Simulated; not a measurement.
Single points on Be(CCH)2 (C₄H₂Be).

```yaml
crystal:
  periodic: [false, false, false]
  atoms:
    - {symbol: Be, position_ang: [0.000432, 0.005424, 0.000030]}
    - {symbol: C, position_ang: [0.002188, -0.006894, 1.634287]}
    - {symbol: C, position_ang: [0.003411, -0.018596, 2.860865]}
    - {symbol: H, position_ang: [0.005277, -0.028043, 3.937699]}
    - {symbol: C, position_ang: [-0.001330, 0.014262, -1.634249]}
    - {symbol: C, position_ang: [-0.003088, 0.016095, -2.860881]}
    - {symbol: H, position_ang: [-0.006899, 0.017752, -3.937752]}
basis:
  gaussian: {orbitals: def2-TZVP, initial_orbitals: start.molden}
correlation: {method: mp2}
scf: {omitted_lower_state_checks: [starts]}
output: {orbitals: {seedname: orbitals}}
```

The file start.molden holds the orbitals of an earlier run on this structure, at another level or in another basis.

```sh
$ dft run in.yaml --threads 4 --pin off --events-out ev --progress --plain --max-ram 3916MiB
```

Output, abridged:

```
Functional definition: HF
1041 factors; integrals over basis functions are off by at most 1.1e-3 eV
mean field evaluation 1: about -4550.3252 eV, gradient 2.1e1 eV
mean field evaluation 2: about -4550.8437 eV, gradient 5.0e-1 eV
mean field evaluation 4: about -4550.8566 eV, gradient 1.9e-3 eV
mean field -4550.85662928 eV, -167.2408964445 hartree, gradient 1.2e-6 eV, S^2 0.000000; 0 other end points of the search recorded, 0 dependent functions left out
4 core orbitals not correlated: weight in the atoms' cores, before any rotation towards them, 1.000 or more for the frozen orbitals, at most 0.000 for the correlated occupied ones
reference -4550.85662928 eV, -167.2408964445 hartree; 11, 11 occupied and 140, 140 virtual orbitals, 1041 factors
second order -17.80827070 eV of doubles, -0.00000000 eV of singles
Total energy: -4568.66489998 eV, -167.8953383218 hartree
Checks for a lower state left out: starts
```

Run time 0.55 s (4 threads of Arm Neoverse V2 on a shared host).

First input, but with `hamiltonian: {xc: lda}` and without the key `correlation` (abridged; 0.45 s):

```
Functional definition: SPW92
mean field -4535.35061017 eV, -166.6710607527 hartree, gradient 1.9e-5 eV, S^2 0.000000
Total energy: -4535.35064821 eV, -166.6710621505 hartree
Checks for a lower state left out: starts
```

First input, but with `hamiltonian: {xc: pbe}`, `correlation: {method: rpa}` and without the key `output` (abridged; 1.4 s):

```
Functional definition: PBE
mean field -4573.80110441 eV, -168.0840903532 hartree, gradient 1.5e-6 eV, S^2 0.000000
4 core orbitals not correlated: weight in the atoms' cores, before any rotation towards them, 1.000 or more for the frozen orbitals, at most 0.000 for the correlated occupied ones
Total energy: -4578.62509068 eV, -168.2613685790 hartree
Checks for a lower state left out: starts
```

The first input with `hamiltonian: {xc: {name: wB97M-V}}` and without the key `correlation` (abridged; 2.8 s):

```
Functional definition: wB97M-V
mean field -4578.63526878 eV, -168.2617426171 hartree, gradient 4.9e-6 eV, S^2 0.000000
Total energy: -4578.63531610 eV, -168.2617443562 hartree
Checks for a lower state left out: starts
```

The first input with `hamiltonian: {xc: {name: B97M-V}}` and without the key `correlation` (abridged; 2.7 s):

```
Functional definition: B97M-V
mean field -4581.11450475 eV, -168.3528528588 hartree, gradient 1.4e-5 eV, S^2 0.000000
Total energy: -4581.11456375 eV, -168.3528550268 hartree
Checks for a lower state left out: starts
```

The first input with `gaussian: {orbitals: def2-TZVPD, initial_orbitals: start.molden}`, `hamiltonian: {xc: r2scan, dispersion: d4}` and without the key `correlation` (abridged; 2.1 s):

```
Functional definition: r2SCAN
mean field -4577.37465415 eV, -168.2154158839 hartree, gradient 2.5e-5 eV, S^2 0.000000
Total energy: -4577.40161701 eV, -168.2164067510 hartree
Checks for a lower state left out: starts
```

As the first input, with `hamiltonian: {xc: r2scan, dispersion: d4}` and without the key `correlation` (abridged; 1.4 s):

```
Functional definition: r2SCAN
mean field -4577.35566553 eV, -168.2147180650 hartree, gradient 2.2e-5 eV, S^2 0.000000
Total energy: -4577.38262541 eV, -168.2157088226 hartree
Checks for a lower state left out: starts
```

Geometry: r2SCAN-D4/def2-SVP.

Correlated methods freeze 4 core orbitals.
